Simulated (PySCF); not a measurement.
**Frontier levels across methods**

C2H5GeN.
Geometry (PBE0-D3(BJ)/def2-SVP, Å), atoms numbered from 1 in this order:
```
atom  x, y, z in Å
C1    -1.2498   -0.3847   -0.0025
Ge2    0.3602    0.6890   -0.1577
C3     1.8691   -0.4450    0.2572
N4     2.7589   -1.1426    0.5147
H5    -1.3418   -0.7811    1.0180
H6    -1.2110   -1.2267   -0.7074
H7    -2.1323    0.2305   -0.2285
H8     0.4066    1.8399    0.8559
H9     0.5980    1.2036   -1.5834
```

Basis pcSseg-2 throughout (PySCF), one geometry. Isolated species at its PBE0-D3(BJ)/def2-SVP geometry, gas phase. The calculation is non-relativistic, for germanium too.

Problem. How do the orbital energies, the gap and the dipole change with the method?

Solution. 
```tsv
method	kind	HOMO (eV)	LUMO (eV)	gap (eV)	μ (D)	SCF cycles
BLYP	GGA	-7.91	-1.19	6.71	4.29	13
B97-D	GGA	-8.02	-1.20	6.82	4.29	14
KT2	GGA	-8.05	-1.33	6.72	4.27	13
OPBE	GGA	-8.05	-1.16	6.90	4.22	13
PBE	GGA	-8.06	-1.29	6.77	4.27	13
KT3	GGA	-8.08	-1.32	6.76	4.22	13
BP86	GGA	-8.15	-1.32	6.82	4.29	13
LDA	LDA	-8.23	-1.49	6.74	4.39	13
B97-2	global hybrid	-9.07	-0.43	8.65	4.34	12
B3LYP	global hybrid	-9.10	-0.66	8.43	4.37	12
PBE0	global hybrid	-9.34	-0.41	8.93	4.36	12
mPW1PW91	global hybrid	-9.36	-0.42	8.94	4.36	12
BHandHLYP	global hybrid	-10.49	0.34	10.83	4.46	12
CAM-B3LYP	range-separated hybrid	-10.71	0.49	11.20	4.42	12
wB97X-D	range-separated hybrid	-11.20	1.34	12.54	4.36	13
LC-wPBE	range-separated hybrid	-12.14	1.65	13.79	4.40	12
HF	Hartree–Fock	-12.30	2.15	14.45	4.53	11
```

The HOMO spans 4.39 eV, from BLYP down to HF, and the gap runs from 6.71 eV (BLYP) to 14.45 eV (HF). Over the methods BLYP (0 %), B97-D (0 %), KT2 (0 %), OPBE (0 %), PBE (0 %), KT3 (0 %), BP86 (0 %), LDA (0 %), B97-2 (21 %), B3LYP (20 %), PBE0 (25 %), mPW1PW91 (25 %), BHandHLYP (50 %), HF (100 %), a straight line through the gap against the share of exact exchange rises by 0.78 eV for each 10 % (correlation coefficient 0.999). The dipole ranges from 4.22 D (OPBE) to 4.53 D (HF). This basis has no diffuse functions.

Run times: 16 timed runs behind this (inputs of 9 atoms) took 13 to 38 s of wall time each (median 29 s), on one thread of Arm Neoverse V1. Among them: HF/pcSseg-2 NMR shielding, 13 s; B3LYP/pcSseg-2 NMR shielding, 20 s; LDA/pcSseg-2 NMR shielding, 26 s; BLYP/pcSseg-2 NMR shielding, 29 s; KT2/pcSseg-2 NMR shielding, 29 s; LC-wPBE/pcSseg-2 NMR shielding, 38 s. This isn't a like-for-like benchmark. The hosts were shared, so the times are rough.
